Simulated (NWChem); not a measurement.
|  | SMILES | formula | geometry optimised at |
|---|---|---|---|
| A | O[Si](O)(Cl)Br | SiH2O2BrCl | PBE-D3(BJ)/def2-SVP |
| B | [SiH3][GaH][SiH3] | GaSi2H7 | B3LYP/6-31G* (spherical d) |
| C | N[Si@@H](F)[SiH2]F | Si2NH5F2 | B3LYP/6-31G* (spherical d) |
| D | [OH][Ga]([Cl])[Br] | GaHOBrCl | PBE-D3(BJ)/def2-SVP |

Q: Rank by dipole moment, lowest first, as NWChem gives it at B3LYP/6-311G**. Flexible species stand in one conformer each, which need not be the lowest.

A: B (0.04 D), D (1.19 D), C (1.85 D), A (2.47 D)
